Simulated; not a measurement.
Task: All-electron atom: Mc I in [Rn] 5f14 6d9.75 7s2 7p3.25 (fractional occupations, a model configuration). All-electron calculation, Dirac Kohn-Sham, RPBE, spin-unpolarised, spherical densities, point nucleus; open shells are shared between the two j in proportion to 2j + 1. Program: a radial shooting solver on a logarithmic mesh with Libxc functionals. Some entries of the table are withheld. Estimate them.

orbital     occ.  eigenvalue (hartree)  <1/r> (bohr^-1)
1s1/2          2             -7651.583            209.5
2s1/2          2             -1577.304            56.60
2p1/2          2             -1527.059            56.01
2p3/2          4             -1058.170            29.68
3s1/2          2             -424.9939            19.40
3p1/2          2             -403.2106            19.15
3p3/2          4             -289.1416            12.14
3d3/2          4             -259.8304            12.04
3d5/2          6             -241.2603            11.09
4s1/2          2             -123.1917            8.134
4p1/2          2             -112.9998            7.963
4p3/2          4             -80.20212            5.595
4d3/2          4                   (1)            5.428
4d5/2          6                   (2)            5.089
4f5/2          6             -41.99641              (3)
4f7/2          8             -40.49118              (4)
5s1/2          2             -32.99443            3.733
5p1/2          2             -28.49548            3.597
5p3/2          4             -18.93034            2.685
5d3/2          4             -12.81696            2.485
5d5/2          6             -11.50536            2.346
6s1/2          2              -6.54123            1.677
6p1/2          2              -4.88552            1.554
5f5/2          6              -4.23050            1.996
5f7/2          8              -3.93941            1.944
6p3/2          4              -2.75118            1.165
6d3/2        3.9              -0.91614           0.9210
6d5/2       5.85              -0.73395           0.8548
7s1/2          2              -0.69783              (5)
7p1/2    1.08333              -0.32665           0.5245
7p3/2    2.16667              -0.12462           0.3515

Result: 
(1) 4d3/2 eigenvalue (hartree): -65.85526
(2) 4d5/2 eigenvalue (hartree): -60.78347
(3) 4f5/2 <1/r> (bohr^-1): 4.879
(4) 4f7/2 <1/r> (bohr^-1): 4.754
(5) 7s1/2 <1/r> (bohr^-1): 0.6435

Cost: the run behind this took 0.27 s (wall time) on one thread (processor not recorded).
